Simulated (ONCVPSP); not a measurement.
**BLYP ONCV dataset for S (Z = 16), scalar-relativistic all-electron reference.**

ONCVPSP 4.0.1 was run on this input:

```
# ATOM AND REFERENCE CONFIGURATION
# atsym  z   nc   nv     iexc    psfile
  S 16.00    3    2  -106131      upf
#
#   n    l    f
    1    0    2.00
    2    0    2.00
    2    1    6.00
    3    0    1.75
    3    1    4.25
#
# PSEUDOPOTENTIAL AND OPTIMIZATION
# lmax
    1
#
#   l,   rc,      ep,       ncon, nbas, qcut
    0    1.10    0.00    4    9    6.50
    1    1.70    0.00    4    8    5.40
#
# LOCAL POTENTIAL
# lloc, lpopt,  rc(5),   dvloc0
    4    3    0.80    1.00
#
# VANDERBILT-KLEINMAN-BYLANDER PROJECTORs
# l, nproj, debl
    0    2    0.50
    1    2    2.30
#
# MODEL CORE CHARGE
# icmod, fcfact, rcfact
    1    0.50    0.00
#
# LOG DERIVATIVE ANALYSIS
# epsh1, epsh2, depsh
   -2.00    5.00    0.02
#
# OUTPUT GRID
# rlmax, drl
    6.00    0.01
#
# TEST CONFIGURATIONS
# ncnf
    4
# nvcnf
#   n    l    f
    2
    3    0    2.00
    3    1    4.00
#
    2
    3    0    2.00
    3    1    3.00
#
    2
    3    0    2.00
    3    1    2.00
#
    2
    3    0    1.00
    3    1    4.00
#
```

Command:

```bash
oncvpsp.x < S.dat > S.out
```

Output (shortened: citation, most of the input echo, consistency checks and plot data are left out):

```
ONCVPSP  (Optimized Norm-Conservinng Vanderbilt PSeudopotential)
scalar-relativistic version 4.0.1

#   n    l    f        energy (Ha)
    1    0    2.00    -8.8483722E+01
    2    0    2.00    -7.7881374E+00
    2    1    6.00    -5.7670303E+00
    3    0    1.75    -6.3528280E-01
    3    1    4.25    -2.5739795E-01

Reference configufation results
  iterations    32
  all-electron total energy (Ha)   -3.99136859D+02

Begin loop to  construct optimized pseudo wave functions
and semi-local pseudopoentials for all angular momenta

WARNING wellstate: negative energy specified for n= 4 l=  0
WARNING scattering state with energy  0.25000000
WARNING will be used for the first projector

   Wellstate for l =  0  n =  4
     eigenvalue =   0.2500
     asymptotic potential =   0.7500
     half-point radius =  5.2959

Calculating optimized projector #   1

 for l=   0

    Fraction of norm inside rc  0.166912
    Optimizing pswf for qcut=   6.51 a_B^-1,  ecut=  21.20 Ha

optimize: ERROR ps0norm > uunorm, code will stop
```

The run stopped because the continuity conditions at rc already need more norm inside rc than the all-electron wave has, so norm conservation cannot be met.

The run took about 0.38 s on one core of a shared server CPU.
